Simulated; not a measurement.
Polarisabilities and homonuclear dispersion coefficients (atomic units). Level of theory: scalar-relativistic Kohn-Sham, LB94 model potential, spin-polarised, spherical densities, finite nucleus; open shells are filled with parallel spins first (spin-orbit coupling, left out, can overturn this in heavy ions); Fermi nuclear charge, rms radius of each element as measured or else 0.836 A^(1/3) + 0.57 fm (a radial shooting solver on a logarithmic mesh with Libxc functionals). Response by self-consistent Sternheimer equations with the Hartree and adiabatic LDA kernel, the relativistic mass of each level held fixed and spin-orbit coupling left out. For heavy and open-shell atoms this level of theory can miss by tens of per cent. "Uncoupled" leaves out the induced potential. Quadrupole and octupole values are given only where no p, d or f shell is open.

Er: configuration [Xe] 4f12 6s2; alpha1 (bohr^3) 104.8; alpha1, uncoupled 186.0; C6 1318; recommended alpha1 150 +/- 10
Tl+: configuration [Hg]; alpha1 (bohr^3) 17.16; alpha1, uncoupled 34.43; alpha2 (bohr^5) 71.43; alpha3 (bohr^7) 691.8; C6 134.7; C8 3097
Pd+: configuration [Kr] 4d9; alpha1 (bohr^3) 10.63; alpha1, uncoupled 16.82; C6 64.88
Au: configuration [Xe] 4f14 5d10 6s1; alpha1 (bohr^3) 27.84; alpha1, uncoupled 52.50; alpha2 (bohr^5) 239.7; alpha3 (bohr^7) 2556; C6 247.2; C8 8311; recommended alpha1 36 +/- 3
P+: configuration [Ne] 3s2 3p2; alpha1 (bohr^3) 14.34; alpha1, uncoupled 22.96; C6 73.51
Ru+: configuration [Kr] 4d7; alpha1 (bohr^3) 13.94; alpha1, uncoupled 21.57; C6 88.31

Recommended values: Schwerdtfeger and Nagle, table of static dipole polarisabilities (2023 update), measured or computed.

Run times: 6 timed runs behind this took 1.2 to 4.2 s of wall time each (median 2.8 s), on one thread (processor not recorded).
